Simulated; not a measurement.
Reactions of C6H7N, SMILES `N#CC1=CCCC1`.

Computed with an electronic-structure code on PBE0-D4/def2-TZVP structures; ΔE is electronic, products minus reactants. CCSD(T)/CBS is the MP2 limit (def2-TZVPP, def2-QZVPP) plus CCSD(T) − MP2 in def2-TZVPP, frozen cores. This one scheme is used for every species, atoms too. Open shells (•) are unrestricted, without spin–orbit coupling. Spin–orbit coupling would lower the free atoms: a little for C. Each species was taken in one conformer, which may not be the lowest. Close contacts that the SMILES don't draw, and that count in the energies: O···B 1.68 Å in `BCO`.

```csv
reaction,HF/CBS(def2) (eV)
`N#CC1=CCCC1` → 6 C• + 7 H• + N•,48.00
`N#CC1=CCCC1` → `C=C1CC(C#N)C1`,0.99
`N#CC1=CCCC1` + `C[SiH](O)Cl` → `C[Si](O)(Cl)C#N` + `C1=CCCC1`,-0.37
`N#CC1=CCCC1` + H₂ → `C1=CCCC1` + `C#N`,-0.29
`N#CC1=CCCC1` + H–F → `FC1=CCCC1` + `C#N`,0.66
`N#CC1=CCCC1` → `Cc1cccnc1`,-0.51
`N#CC1=CCCC1` + `BCO` → `BCOC#N` + `C1=CCCC1`,0.37
```

**Question.** Give the CCSD(T)/CBS values in the same order. (Estimate.)

**Answer.** The calculation gave: 65.82, 1.03, -0.39, -0.12, 0.86, -0.57, 0.84 eV.

Largest T1 diagnostic: 0.014, for `C#N`.

Wall times of runs on species here: PBE0-D4/def2-TZVP vibrational analysis (11 runs), 0.15 s to 4.2 min each. They ran on 2 to 4 threads of various AMD EPYC and Arm Neoverse processors (where recorded), plus one NVIDIA H100 GPU for 3 of the runs. Some shared hosts and GPUs; development build.
